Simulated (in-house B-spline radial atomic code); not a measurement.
RPA and G0W0 for Cf5+, [Rn] 5f7, highest spin, as one setting changes: the highest l of the empty states. Start: r2SCAN. A dash marks a level of low quasi-particle weight. Computed with an all-electron radial atomic-structure program (B-spline basis): all electrons, scalar-relativistic (spin-free one-electron X2C), finite nucleus, each spin shell either full or empty, empty states to the listed l with an (l + 1/2)⁻⁴ tail; G0W0 by contour deformation at full frequency.

Without the two-electron picture change, the correlation of inner shells comes somewhat too large for so heavy an element.

```json
{"highest l of the empty states": "5", "RPA summed (Eh)": "-7.3699", "RPA extrapolated (Eh)": "-8.803", "G0W0 level (eV)": "5f up -77.03"}
{"highest l of the empty states": "6", "RPA summed (Eh)": "?", "RPA extrapolated (Eh)": "?", "G0W0 level (eV)": "?"}
{"highest l of the empty states": "7", "RPA summed (Eh)": "-8.188", "RPA extrapolated (Eh)": "-8.7744", "G0W0 level (eV)": "5f up -77.14"}
{"highest l of the empty states": "8", "RPA summed (Eh)": "?", "RPA extrapolated (Eh)": "?", "G0W0 level (eV)": "?"}
{"highest l of the empty states": "9", "RPA summed (Eh)": "-8.4504", "RPA extrapolated (Eh)": "-8.714", "G0W0 level (eV)": "5f up -77.13"}
{"highest l of the empty states": "10", "RPA summed (Eh)": "-8.5108", "RPA extrapolated (Eh)": "-8.694", "G0W0 level (eV)": "5f up -77.13"}
{"highest l of the empty states": "11", "RPA summed (Eh)": "-8.5496", "RPA extrapolated (Eh)": "-8.6797", "G0W0 level (eV)": "5f up -77.12"}
```

Task: What belongs in the row for 8?

Result: RPA summed (Eh): -8.3528; RPA extrapolated (Eh): -8.7439; G0W0 level (eV): 5f up -77.15.

Task: What belongs in the row for 6?

Result: RPA summed (Eh): -7.9011; RPA extrapolated (Eh): -8.8133; G0W0 level (eV): 5f up -77.18.

Timing: 7 timed runs behind this needed 5.6 to 12 s of wall time each (median 8.9 s), on one thread (processor not recorded).
